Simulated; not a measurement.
Effect of the nuclear size on neutral moscovium, [Rn] 5f14 6d10 7s2 7p3. Calculated with a radial shooting solver on a logarithmic mesh with Libxc functionals: Dirac Kohn-Sham, PBE, spin-unpolarised, spherical densities, finite nucleus; open shells are shared between the two j in proportion to 2j + 1; Fermi nuclear charge, rms radius 6.1 fm. The rms radius is varied about that value; shifts are against it.

| rms radius (fm) | total energy shift (eV) | density at nucleus (e/bohr^3) | 1s1/2 shift (meV) | 2s1/2 shift (meV) | 6s1/2 shift (meV) | 6p1/2 shift (meV) | 7s1/2 shift (meV) | 7p1/2 shift (meV) | 7p3/2 shift (meV) |
|---|---|---|---|---|---|---|---|---|---|
| 4.9622 | -1300 | 5.668e+07 | -454000 | -101000 | -544 | -87.4 | -78.4 | -6.03 | 3.78 |
| 5.7801 | -368 | 4.868e+07 | -129000 | -28500 | -154 | -24.9 | -22.2 | -1.72 | 1.07 |
| 6.1036 | 0 | 4.61e+07 | 0.000 | 0.000 | 0.000 | 0.000 | 0.000 | 0.000 | 0.000 |
| 6.4271 | 368 | 4.378e+07 | 129000 | 28500 | 154 | 25.0 | 22.1 | 1.73 | -1.08 |
| 7.3731 | 1450 | 3.816e+07 | 506000 | 112000 | 603 | 98.6 | 86.7 | 6.83 | -4.24 |

Slopes of the eigenvalues against <r^2> in GHz/fm^2, as finite differences over the two radii next to the reference (eigenvalue slopes, not the field-shift constants of lines): 1s1/2 7880000, 2s1/2 1740000, 6s1/2 9430, 6p1/2 1530, 7s1/2 1360, 7p1/2 106, 7p3/2 -65.9.

Cost: 5 timed runs behind this needed 0.23 to 0.26 s of wall time each (median 0.24 s), on one thread (processor not recorded).
